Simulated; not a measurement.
Valence configurations of Fm IV (all share [Rn]). All-electron calculation, Dirac Kohn-Sham, PBEsol, spin-unpolarised, spherical densities, point nucleus; open shells fill j = l - 1/2 first. Program: a radial shooting solver on a logarithmic mesh with Libxc functionals. Energies are relative to 5f11; eigenvalues in eV.

| valence | E (eV) | e(5f5/2) | e(5f7/2) | e(6d3/2) | e(7p1/2) | e(7s1/2) |
|---|---|---|---|---|---|---|
| 5f11 | 0.000 | -35.554 | -33.474 | - | - | - |
| 5f10 7s1 | 11.329 | -42.400 | -40.214 | - | - | -26.564 |
| 5f9 7s1 7p1 | 33.638 | -50.529 | -48.233 | - | -22.950 | -29.145 |
| 5f10.5 6d0.5 | 5.025 | -37.847 | -35.719 | -24.960 | - | - |
| 5f9 6d2 | 24.510 | -44.940 | -42.665 | -27.376 | - | - |
| 5f10 7p1 | 17.110 | -43.376 | -41.187 | - | -21.358 | - |
| 5f10.5 7s0.5 | 5.093 | -38.929 | -36.796 | - | - | -25.484 |
| 5f9 7p2 | 39.844 | -51.460 | -49.162 | - | -23.434 | - |
| 5f8 7s2 7p1 | 55.431 | -57.962 | -55.558 | - | -24.390 | -30.998 |
| 5f9 7s2 | 27.455 | -49.585 | -47.292 | - | - | -28.610 |

NIST lists [Rn] 5f11 as the ground configuration; this level of theory agrees among the configurations tried. The energies are those of spherical spin-averaged densities, not of single terms.

Run times: 10 timed runs behind this took 0.24 to 0.38 s of wall time each (median 0.29 s), on one thread (processor not recorded).
